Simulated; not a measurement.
Neutral hassium, configuration [Rn] 5f14 6d5 7s2 7p1 (not the ground configuration).

Method: scalar-relativistic Kohn-Sham, PBEsol, spin-polarised, spherical densities, finite nucleus; open shells are filled with parallel spins first (spin-orbit coupling, left out, can overturn this in heavy ions); Fermi nuclear charge, rms radius 5.97 fm (estimated from 0.836 A^(1/3) + 0.57 fm); computed with a radial shooting solver on a logarithmic mesh with Libxc functionals.

Energy parts (hartree):
part                        energy
total                  -42515.6094
kinetic                 54594.3778
electron-nucleus      -111805.7577
Hartree                 15322.7358
exchange-correlation     -626.9653

Orbitals (lengths in bohr, moments of r in powers of bohr; r(90%) holds 90 % of the orbital's charge):
1s up: occ. 1; eigenvalue (hartree) -6397.108; <r^4> 7.850e-08; r(90%) 0.0199; <r> 0.01051
1s down: occ. 1; eigenvalue (hartree) -6397.108; <r^4> 7.850e-08; r(90%) 0.0199; <r> 0.01051
2s up: occ. 1; eigenvalue (hartree) -1279.233; <r^4> 9.801e-06; r(90%) 0.0696; <r> 0.04410
2s down: occ. 1; eigenvalue (hartree) -1279.228; <r^4> 9.801e-06; r(90%) 0.0696; <r> 0.04410
2p up: occ. 3; eigenvalue (hartree) -985.9137; <r^4> 0.00001108; r(90%) 0.0717; <r> 0.04359
2p down: occ. 3; eigenvalue (hartree) -985.9092; <r^4> 0.00001108; r(90%) 0.0717; <r> 0.04359
3s up: occ. 1; eigenvalue (hartree) -339.2001; <r^4> 0.0003469; r(90%) 0.169; <r> 0.1147
3s down: occ. 1; eigenvalue (hartree) -339.1981; <r^4> 0.0003469; r(90%) 0.169; <r> 0.1147
3p up: occ. 3; eigenvalue (hartree) -260.4808; <r^4> 0.0004875; r(90%) 0.185; <r> 0.1232
3p down: occ. 3; eigenvalue (hartree) -260.4788; <r^4> 0.0004875; r(90%) 0.185; <r> 0.1232
3d up: occ. 5; eigenvalue (hartree) -208.8182; <r^4> 0.0003891; r(90%) 0.175; <r> 0.1133
3d down: occ. 5; eigenvalue (hartree) -208.8148; <r^4> 0.0003891; r(90%) 0.175; <r> 0.1133
4s up: occ. 1; eigenvalue (hartree) -94.72193; <r^4> 0.006537; r(90%) 0.350; <r> 0.2450
4s down: occ. 1; eigenvalue (hartree) -94.71782; <r^4> 0.006537; r(90%) 0.350; <r> 0.2450
4p up: occ. 3; eigenvalue (hartree) -69.20374; <r^4> 0.01020; r(90%) 0.392; <r> 0.2720
4p down: occ. 3; eigenvalue (hartree) -69.19993; <r^4> 0.01020; r(90%) 0.392; <r> 0.2720
4d up: occ. 5; eigenvalue (hartree) -49.52874; <r^4> 0.01242; r(90%) 0.413; <r> 0.2809
4d down: occ. 5; eigenvalue (hartree) -49.52425; <r^4> 0.01241; r(90%) 0.413; <r> 0.2808
4f up: occ. 7; eigenvalue (hartree) -30.69464; <r^4> 0.01163; r(90%) 0.408; <r> 0.2679
4f down: occ. 7; eigenvalue (hartree) -30.69039; <r^4> 0.01163; r(90%) 0.408; <r> 0.2679
5s up: occ. 1; eigenvalue (hartree) -23.56754; <r^4> 0.09791; r(90%) 0.685; <r> 0.4873
5s down: occ. 1; eigenvalue (hartree) -23.55792; <r^4> 0.09793; r(90%) 0.685; <r> 0.4874
5p up: occ. 3; eigenvalue (hartree) -15.16641; <r^4> 0.1748; r(90%) 0.793; <r> 0.5601
5p down: occ. 3; eigenvalue (hartree) -15.15792; <r^4> 0.1748; r(90%) 0.793; <r> 0.5601
5d up: occ. 5; eigenvalue (hartree) -8.14223; <r^4> 0.3127; r(90%) 0.920; <r> 0.6370
5d down: occ. 5; eigenvalue (hartree) -8.13349; <r^4> 0.3113; r(90%) 0.919; <r> 0.6367
5f up: occ. 7; eigenvalue (hartree) -1.71001; <r^4> 1.030; r(90%) 1.23; <r> 0.8038
5f down: occ. 7; eigenvalue (hartree) -1.68895; <r^4> 0.9821; r(90%) 1.22; <r> 0.7979
6s up: occ. 1; eigenvalue (hartree) -3.99113; <r^4> 1.958; r(90%) 1.45; <r> 1.027
6s down: occ. 1; eigenvalue (hartree) -3.94747; <r^4> 1.905; r(90%) 1.44; <r> 1.021
6p up: occ. 3; eigenvalue (hartree) -1.88950; <r^4> 5.200; r(90%) 1.86; <r> 1.294
6p down: occ. 3; eigenvalue (hartree) -1.80715; <r^4> 5.012; r(90%) 1.84; <r> 1.282
6d up: occ. 5; eigenvalue (hartree) -0.32898; <r^4> 36.78; r(90%) 3.01; <r> 1.973
6d down: occ. 0; eigenvalue (hartree) -0.21874; <r^4> 45.48; r(90%) 3.15; <r> 2.023
7s up: occ. 1; eigenvalue (hartree) -0.38916; <r^4> 93.97; r(90%) 3.83; <r> 2.636
7s down: occ. 1; eigenvalue (hartree) -0.29374; <r^4> 117.1; r(90%) 4.05; <r> 2.751
7p up: occ. 1; eigenvalue (hartree) -0.09431; <r^4> 701.4; r(90%) 6.32; <r> 4.166

The highest occupied level is 7p up at -2.566 eV. The configuration is held as typed, so some empty levels lie below it. Summed over all electrons, <r^2> = 93.54 bohr^2, which gives a Langevin (diamagnetic) susceptibility term of -74.1 x 10^-6 cm^3/mol. The spin density at the nucleus is -22.6 e/bohr^3 (1s -1.1, 2s -8.5, 3s 3.1, 4s 4.8, 5s 1.1, 6s -150.7, 7s 128.7). The electron density at the nucleus is 2.816e+07 e/bohr^3 (large components only). The density falls to 0.001 e/bohr^3 at r = 4.89 bohr.

The run behind this needed 0.36 s on one thread (processor not recorded).
